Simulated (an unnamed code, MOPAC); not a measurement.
System: CH$_{7}$OSi$_{2}$ (charge 0, doublet). SMILES: C[SiH]O[SiH3]
Geometry: optimised at B3LYP-D3(BJ)/def2-TZVP (unnamed code).

Property: enthalpy of formation at 298 K, in kcal/mol. Terms: non-relativistic; open shells spin-unrestricted; 6-311+G** with 5d, 6d on Na to Ar in the unnamed code; PM7 with its own dispersion and hydrogen-bond terms; 6-31G* and kin with 6d, 5d where marked; frozen cores in correlated levels; LANL2DZ with its own core potentials from Na on; no spin-orbit coupling; no dispersion term unless named. CBS(X,Y): correlation extrapolated as X^-3; Hartree-Fock from the larger set. First-principles rows: single points at B3LYP-D3(BJ) geometries (unnamed code), with unscaled harmonic terms from B3LYP/6-31G* (unnamed code) at its own minima, enthalpies of formation by atomisation with measured atoms. Semi-empirical rows: MOPAC heats of formation at their own minima for 298 K.

Coupled cluster (unnamed code) is a level with limits of its own, used here on species with T1 under 0.025 (0.045 for open shells) and stable references: CCSD(T)/CBS(cc-pV(T+d)Z,cc-pV(Q+d)Z).

Value to compare with, CCSD(T)/CBS(cc-pV(T+d)Z,cc-pV(Q+d)Z) (unnamed code): -61.5 kcal/mol.

```tsv
level	program	enthalpy of formation at 298 K (kcal/mol)	difference
AM1	MOPAC	-74.6	-13.1
PM7	MOPAC	-100.8	-39.3
PBE/3-21G	unnamed code	-17.1	44.4
PBE/6-31G*	unnamed code	-42.4	19.1
PBE/def2-SVP	unnamed code	-46.1	15.4
PBE/6-311+G**	unnamed code	-38.0	23.5
BLYP/6-31G*	unnamed code	-28.6	32.9
B3LYP/6-31G*	unnamed code	-36.5	25.0
B3LYP/6-31+G*	unnamed code	-33.9	27.6
B3LYP/6-311+G**	unnamed code	-35.2	26.3
PBE0/6-311+G**	unnamed code	-31.5	30.0
MP2/LANL2DZ	unnamed code	104.0	165.5
MP2/6-31G*	unnamed code	35.4	96.9
PBE0/def2-TZVPD	unnamed code	-45.7	15.8
```

Among the 13 habitual levels, MP2/LANL2DZ lies farthest from CCSD(T)/CBS(cc-pV(T+d)Z,cc-pV(Q+d)Z) (unnamed code) (165.5 kcal/mol) and AM1 nearest (-13.1); 11 of 13 lie above it, and their mean absolute difference is 43.0 kcal/mol, the median 27.6. One case shows no general order.

The levels are drawn from those run, B3LYP/6-31G* more often than the rest, none by its result; left out are runs that failed, that the program found above a lower state of the same kind, or whose <S^2> lies over 0.5 above the pure value.
